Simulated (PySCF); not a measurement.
H5OSi2, charge +1, singlet, at a GFN2-xTB geometry (a state made from the parent by changing its charge).

The PySCF input:
```python
from pyscf import gto, scf, dft, tdscf

mol = gto.Mole()
mol.atom = '''
    Si    1.597678   -0.386056    0.260282
    O     0.112438   -0.027969    0.013709
    Si   -1.586412    0.383590   -0.257156
    H     2.040172   -1.680792   -0.216181
    H     2.398993    0.608740    0.944059
    H    -1.453845    1.777831   -0.653348
    H    -1.930805   -0.568374   -1.302737
    H    -2.111738    0.120880    1.074765
'''
mol.basis = '6-31g*'
mol.charge = 1
mol.spin = 0
mol.verbose = 4
mol.build()

mf = dft.RKS(mol)
mf.xc = 'bhandhlyp'
mf.kernel()
td = mf.TDA()
td.nstates = 5
td.kernel()
td.analyze()
```

Q: Give the HOMO-LUMO gap at the level BHANDHLYP/6-31G*, TDA run with PySCF.

A: 8.44 eV

Q: What excitation energies found does BHANDHLYP/6-31G*, TDA give?

A: 5.48, 6.63, 7.23, 8.08, 8.33 eV

Q: Give the nuclear repulsion energy at the level BHANDHLYP/6-31G*, TDA.

A: 147.8757 Eh

Q: Estimate the total energy that BHANDHLYP/6-31G*, TDA returns for this input.

A: -656.8910 Eh

Q: Roughly what does it cost on one core?

A: around 27 core-seconds (rough).
